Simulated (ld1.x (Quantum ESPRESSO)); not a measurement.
# Fm PAW: all-electron and pseudo phase curves

fermium, PAW, made with ld1.x (Quantum ESPRESSO) 7.5 (BLYP, fully relativistic). Core [Xe] 4f14 5d10, reference 5f11.5 6s2 6p6 6d0.5 7s2 7p0. Waves: 6s (bound): rcut 1.60, rcutus 1.80 bohr; 7s (bound): rcut 1.60, rcutus 1.80 bohr; 6p (bound): rcut 2.25, rcutus 2.35 bohr; 7p (bound, empty): rcut 2.25, rcutus 2.35 bohr; 6d (bound): rcut 2.85, rcutus 3.00 bohr; 6d channel at 2.25 Ry: rcut 2.85, rcutus 3.00 bohr; 5f (bound): rcut 1.10, rcutus 1.20 bohr; 5f channel at 0.3 Ry: rcut 1.10, rcutus 1.20 bohr. Local part: all-electron potential smoothed inside 2.25 bohr (lloc = -2). Core correction: Bessel-smoothed model core, default radius (core density twice the valence density). Augmentation charge: PSQ, inside the norm-conserving radii.

Open shells are filled in proportion to 2j + 1 (rel_dist='average').

The phase is arctan(r·u′/u) with u = r·R(r), unwrapped; energies in Ry, scanned from -7 to 5 Ry. A pole is an energy at which the radial function vanishes at the test radius. The pseudo phase is shifted by a multiple of π to meet the all-electron one at the reference energy, and phase errors are pseudo minus all-electron; the curves can meet again beyond the range given. Levels narrower than the energy grid can be missing from the lists of poles.

Question: For each channel, where are the poles, and over which energies does the pseudopotential scatter like the atom?

Answer:

| channel | radius (bohr) | reference energy (Ry) | poles, all-electron | poles, pseudo | unbroken range about the reference energy with phases within 0.05 rad | phase error 1 Ry above the reference energy (rad) |
| --- | --- | --- | --- | --- | --- | --- |
| s | 3.24 | -0.33 | -4.52, 1.23 | -4.52, 1.23 | the whole range | -0.000 |
| p1/2 | 3.24 | -0.11 | -2.77, 2.16 | -2.77, 2.13 | below 4.0 | -0.001 |
| p3/2 | 3.24 | -0.06 | -1.60, 3.08 | -1.60, 3.01 | below 4.5 | -0.004 |
| d3/2 | 3.24 | -0.10 | 0.51 | 0.53 | below 4.0 | +0.007 |
| d5/2 | 3.24 | -0.06 | 0.65 | 0.61, 3.83 | below 2.5 | -0.019 |
| f5/2 | 3.24 | -0.60 | -0.57, 3.15 | -0.57, 3.16 | the whole range | +0.000 |
| f7/2 | 3.24 | -0.45 | -0.42, 3.21 | -0.42, 3.22 | the whole range | +0.000 |

The ghost test of this file was not conclusive.

Phases in the p3/2 channel:

| E (Ry) | all-electron | pseudo |
| --- | --- | --- |
| -7.00 | 1.449 | 1.449 |
| -6.48 | 1.444 | 1.444 |
| -5.96 | 1.438 | 1.438 |
| -5.44 | 1.431 | 1.431 |
| -4.92 | 1.422 | 1.422 |
| -4.40 | 1.412 | 1.412 |
| -3.88 | 1.399 | 1.399 |
| -3.36 | 1.381 | 1.381 |
| -2.84 | 1.354 | 1.354 |
| -2.32 | 1.298 | 1.298 |
| -1.80 | 0.203 | 0.203 |
| -1.28 | -1.740 | -1.740 |
| -0.76 | -1.840 | -1.840 |
| -0.24 | -1.962 | -1.962 |
| 0.28 | -2.255 | -2.255 |
| 0.80 | -3.344 | -3.348 |
| 1.32 | -4.279 | -4.283 |
| 1.84 | -4.527 | -4.530 |
| 2.36 | -4.631 | -4.636 |
| 2.88 | -4.693 | -4.700 |
| 3.40 | -4.740 | -4.750 |
| 3.92 | -4.783 | -4.801 |
| 4.44 | -4.831 | -4.873 |
| 4.96 | -4.899 | -5.028 |

The calculation behind this took 6.9 s (wall time) on one thread (processor not recorded).
